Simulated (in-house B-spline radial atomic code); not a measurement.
Ionisation energies along the 53-electron series, configuration 1s2 2s2 2p6 3s2 3p6 3d10 4s2 4p6 4d10 4f5/2(6) 4f7/2(1), as differences of self-consistent energies. Dirac energy differences include first-order Breit, QED and recoil terms. NIST's values go from ground level to ground level; the uncertainty of those that are theory runs from under 0.1 % in few-electron ions to several per cent in heavy many-electron ones. Computed with a B-spline radial code for spherical atoms: Dirac-Hartree-Fock, jj configuration that fills j = l - 1/2 first, finite nuclei.

A number in brackets counts the electrons of a j subshell.

```json
{"ion": "Os23+", "configuration after": "[Kr] 4d10 4f5/2(6)", "ionisation energy (eV)": "687.9", "IE/(q+1)² (eV)": "1.1942", "-ε less Coulomb ΔSCF (eV)": "2.8762", "Breit and QED recoil part (eV)": "0.2153", "tabulated value (eV)": "720", "computed minus tabulated (eV)": "-32.1"}
{"ion": "Ir24+", "configuration after": "[Kr] 4d10 4f5/2(6)", "ionisation energy (eV)": "741.5", "IE/(q+1)² (eV)": "1.1864", "-ε less Coulomb ΔSCF (eV)": "2.8914", "Breit and QED recoil part (eV)": "0.2178", "tabulated value (eV)": "770", "computed minus tabulated (eV)": "-28.5"}
{"ion": "Pt25+", "configuration after": "[Kr] 4d10 4f5/2(6)", "ionisation energy (eV)": "796.9", "IE/(q+1)² (eV)": "1.1788", "-ε less Coulomb ΔSCF (eV)": "2.9057", "Breit and QED recoil part (eV)": "0.21937", "tabulated value (eV)": "820", "computed minus tabulated (eV)": "-23.1"}
{"ion": "Au26+", "configuration after": "[Kr] 4d10 4f5/2(6)", "ionisation energy (eV)": "854.0", "IE/(q+1)² (eV)": "1.1715", "-ε less Coulomb ΔSCF (eV)": "2.9191", "Breit and QED recoil part (eV)": "0.21999", "tabulated value (eV)": "870", "computed minus tabulated (eV)": "-16.0"}
{"ion": "Hg27+", "configuration after": "[Kr] 4d10 4f5/2(6)", "ionisation energy (eV)": "?", "IE/(q+1)² (eV)": "?", "-ε less Coulomb ΔSCF (eV)": "?", "Breit and QED recoil part (eV)": "?", "tabulated value (eV)": "?", "computed minus tabulated (eV)": "?"}
{"ion": "Tl28+", "configuration after": "[Kr] 4d10 4f5/2(6)", "ionisation energy (eV)": "973.5", "IE/(q+1)² (eV)": "1.1575", "-ε less Coulomb ΔSCF (eV)": "2.9437", "Breit and QED recoil part (eV)": "0.21822", "tabulated value (eV)": "990", "computed minus tabulated (eV)": "-16.5"}
{"ion": "Pb29+", "configuration after": "[Kr] 4d10 4f5/2(6)", "ionisation energy (eV)": "1035.8", "IE/(q+1)² (eV)": "1.1509", "-ε less Coulomb ΔSCF (eV)": "2.9549", "Breit and QED recoil part (eV)": "0.21579", "tabulated value (eV)": "1050", "computed minus tabulated (eV)": "-14.2"}
{"ion": "Bi30+", "configuration after": "[Kr] 4d10 4f5/2(6)", "ionisation energy (eV)": "?", "IE/(q+1)² (eV)": "?", "-ε less Coulomb ΔSCF (eV)": "?", "Breit and QED recoil part (eV)": "?", "tabulated value (eV)": "?", "computed minus tabulated (eV)": "?"}
{"ion": "Po31+", "configuration after": "[Kr] 4d10 4f5/2(6)", "ionisation energy (eV)": "1165.7", "IE/(q+1)² (eV)": "1.1384", "-ε less Coulomb ΔSCF (eV)": "2.9753", "Breit and QED recoil part (eV)": "0.20767", "tabulated value (eV)": "1180", "computed minus tabulated (eV)": "-14.3"}
```

Question: Fill in the row of Hg27+.

Answer: ionisation energy (eV): 912.9; IE/(q+1)² (eV): 1.1644; -ε less Coulomb ΔSCF (eV): 2.9318; Breit and QED recoil part (eV): 0.21961; tabulated value (eV): 930; computed minus tabulated (eV): -17.1.

Question: Fill in the row of Bi30+.

Answer: ionisation energy (eV): 1099.9; IE/(q+1)² (eV): 1.1445; -ε less Coulomb ΔSCF (eV): 2.9654; Breit and QED recoil part (eV): 0.21228; tabulated value (eV): 1120; computed minus tabulated (eV): -20.1.

Time and hardware: 18 timed runs behind this took 0.5 to 2.5 s of wall time each (median 0.81 s), on one thread (processor not recorded).
